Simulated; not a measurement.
The aim was a calculation of C2H2F3O2 (SMILES OC(=[OH+])C(F)(F)F), charge +1, singlet, at a GFN2-xTB geometry with MP2/STO-3G.

Here is a job for the program.
Input:
```yaml
crystal:
  periodic: [false, false, false]
  atoms:
    - {symbol: O, position_ang: [1.60853260, -0.88459897, 0.02028416]}
    - {symbol: C, position_ang: [0.90805593, 0.14957858, -0.08119017]}
    - {symbol: O, position_ang: [1.25456321, 1.33780754, -0.27055162]}
    - {symbol: C, position_ang: [-0.66666345, -0.09815298, 0.05643252]}
    - {symbol: F, position_ang: [-1.30533713, 1.03736901, -0.08535804]}
    - {symbol: F, position_ang: [-0.89868137, -0.60744521, 1.24860373]}
    - {symbol: F, position_ang: [-1.03378219, -0.94934942, -0.87846494]}
    - {symbol: H, position_ang: [2.59287415, -0.88028630, -0.04247575]}
    - {symbol: H, position_ang: [2.19421086, 1.62089485, -0.36986561]}
basis:
  gaussian:
    orbitals: STO-3G
total_charge: 1
magnetization: {spin_polarized: true, initial_magnetization: 1}
correlation: {method: mp2}
```

What the program printed (banner, timings and long lists left out):

```
Error: a molecule whose nuclei and cores have a total charge of 57 cannot have a net charge of 1 together with 1 unpaired electrons
```

**Question.** What went wrong, and how is it mended?

**Answer.** initial_magnetization was given the multiplicity, not the unpaired electrons. The program stops before any SCF cycle: `Error: a molecule whose nuclei and cores have a total charge of 57 cannot have a net charge of 1 together with 1 unpaired electrons`. Mend: 0.
```diff
 total_charge: 1
-magnetization: {spin_polarized: true, initial_magnetization: 1}
+magnetization: {spin_polarized: false}
 correlation: {method: mp2}
```
The mended run converges to -517.77140 Eh.
